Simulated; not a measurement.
Results of a calculation; reference values are marked as such.
Species: Np12+. Configuration: [Hg] 6p1. Level of theory: scalar-relativistic Kohn-Sham, r2SCAN, spin-polarised, spherical densities, finite nucleus; open shells are filled with parallel spins first (spin-orbit coupling, left out, can overturn this in heavy ions); meta-GGA in the generalised Kohn-Sham scheme; Fermi nuclear charge, rms radius 5.7436 fm (a radial shooting solver on a logarithmic mesh with Libxc functionals).

Unscreened Slater integrals over Kohn-Sham orbitals (cm^-1). They are taken over the spin-up orbitals.

F0(6p,6p): 136980
F2(6p,6p): 75550
F0(6p,6s): 144370
G1(6p,6s): 93371
F0(6p,5d): 162200
F2(6p,5d): 61715
G1(6p,5d): 18576
G3(6p,5d): 18523
F0(6p,5p): 166190
F2(6p,5p): 55705
G0(6p,5p): 10398
G2(6p,5p): 14563
F0(6s,6s): 154010
F0(6s,5d): 177900
G2(6s,5d): 31533
F0(6s,5p): 182930
G1(6s,5p): 18094
F0(5d,5d): 237060
F2(5d,5d): 126370
F4(5d,5d): 86556
F0(5d,5p): 251970
F2(5d,5p): 132780
G1(5d,5p): 166060
G3(5d,5p): 105180
F0(5p,5p): 271080
F2(5p,5p): 146670

Derived for the open shells (J is the average intra-shell exchange parameter used in DFT+U). 6p: J = F2/5 = 15110 cm^-1.

Cost: the calculation behind this needed 0.29 s of wall time on one thread (processor not recorded).
